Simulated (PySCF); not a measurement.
## Computed spin Hamiltonian

Compound: C₈H₈Cl (doublet state).
Structure used (GFN2-xTB), in Å, numbered top down from 1:
```xyz
17
C8H8Cl angstrom
Cl     5.1516   -1.1917    0.3576
C      3.5039   -0.7051    0.3999
C      2.5780   -1.2406   -0.3920
C      1.2308   -0.8362   -0.3543
C      0.0657   -0.5279   -0.3663
C     -1.3152   -0.1271   -0.3403
C     -1.9791   -0.1135    1.0637
C     -2.2420    1.3313    0.8749
C     -1.5683    1.4021   -0.4418
H      3.2895    0.0680    1.1212
H      2.8311   -2.0148   -1.1044
H     -1.8807   -0.7033   -1.0755
H     -2.8589   -0.7576    1.1621
H     -1.2964   -0.3647    1.8832
H     -2.6741    2.0779    1.5087
H     -2.1893    1.7102   -1.2894
H     -0.6536    2.0050   -0.4709
```

As a line formula: `Cl/C=C/C#CC1C[CH]C1` [radical].

Method: UKS B3LYP, pcH-1 on C Cl H, non-relativistic, mean-field spin-orbit, GIAO (PySCF 2.14.0). Isolated species at its GFN2-xTB geometry, gas phase. The geometry wasn't refined by DFT: couplings that depend on bond lengths, twists or pyramidal angles can differ widely from those at the functional's own minimum. No stability test was run, so a lower SCF solution isn't excluded.

```
g1, g2, g3                      : 2.00216, 2.00288, 2.00300
g_iso                           : 2.00268
Form of g                       : close to axial: the two nearest values differ by 14 % of g3 − g1
⟨S²⟩                            : 0.7542 (exact 0.7500)
α and β electrons               : 37, 36
HOMO–LUMO gap, α and β orbitals : 4.26, 4.88 eV
```

Hyperfine couplings atom by atom, in G; T1 to T3 are the principal values of the dipolar part; ρ(0) is the spin density at the nucleus (MHz turned into gauss with g_iso; 10 G = 1 mT):

| atom | isotope | a_iso | of which spin–orbit | T1 | T2 | T3 | Mulliken spin population | ρ(0) (bohr⁻³) |
| --- | --- | --- | --- | --- | --- | --- | --- | --- |
| Cl1 | 35Cl | 0.0 | 0.0 | 0.0 | 0.0 | 0.0 | 0.00 | 0.0000 |
| C2 | 13C | 0.0 | 0.0 | 0.0 | 0.0 | 0.1 | 0.00 | 0.0000 |
| C3 | 13C | 0.0 | 0.0 | 0.0 | 0.0 | 0.1 | 0.00 | 0.0000 |
| C4 | 13C | 0.0 | 0.0 | -0.1 | -0.1 | 0.2 | 0.00 | 0.0001 |
| C5 | 13C | -1.1 | 0.0 | -0.2 | -0.1 | 0.3 | 0.00 | -0.0028 |
| C6 | 13C | 1.8 | 0.0 | -0.5 | -0.4 | 0.9 | 0.01 | 0.0044 |
| C7 | 13C | -13.1 | 0.0 | -0.9 | 0.1 | 0.8 | -0.09 | -0.0326 |
| C8 | 13C | 34.1 | 0.0 | -29.0 | -28.5 | 57.6 | 1.01 | 0.0851 |
| C9 | 13C | -13.1 | 0.0 | -0.9 | 0.1 | 0.8 | -0.09 | -0.0326 |
| H10 | 1H | 0.0 | 0.0 | -0.2 | -0.1 | 0.3 | 0.00 | 0.0000 |
| H11 | 1H | 0.0 | 0.0 | -0.1 | -0.1 | 0.2 | 0.00 | 0.0000 |
| H12 | 1H | -1.5 | 0.0 | -1.0 | -0.9 | 1.8 | 0.00 | -0.0009 |
| H13 | 1H | 41.7 | 0.0 | -1.6 | -1.4 | 3.0 | 0.05 | 0.0261 |
| H14 | 1H | 44.4 | 0.0 | -1.7 | -1.2 | 2.9 | 0.05 | 0.0278 |
| H15 | 1H | -22.5 | 0.0 | -13.7 | -0.1 | 13.8 | -0.04 | -0.0141 |
| H16 | 1H | 41.6 | 0.0 | -1.6 | -1.4 | 3.0 | 0.05 | 0.0261 |
| H17 | 1H | 44.4 | 0.0 | -1.7 | -1.2 | 2.9 | 0.05 | 0.0279 |

The largest Mulliken spin populations are on C8 (+1.01), C9 (-0.09) and C7 (-0.09). C8 is the only atom above +0.15. The angles at C8 add up to 359.7°, so it is planar; its axial dipolar tensor and the negative coupling of its proton fit spin in a p orbital normal to that plane.

Axes: g3 points within 2° of the C8–H15 bond.

Under fast tumbling the dipolar parts average out, and these isotropic splittings remain: 2 × 1H (H14/H17, I = 1/2, 3 lines) with 4.44 mT, 2 × 1H (H13/H16, I = 1/2, 3 lines) with 4.17 mT, 1 × 1H (H15, I = 1/2, 2 lines) with 2.25 mT and 1 × 1H (H12, I = 1/2, 2 lines) with 0.15 mT.

Means are taken over nuclei equivalent by connectivity, which assumes that they swap fast.

The 13C coupling of C8 (95.6 MHz) shows only in satellite lines or after enrichment, since that isotope makes up about 1.07 % of natural carbon.

The PySCF run behind this (17 atoms in its input) needed 1.9 min of wall time on one thread of Arm Neoverse V2, with a peak memory of 1.1 GiB. The host was shared, so the time is rough.
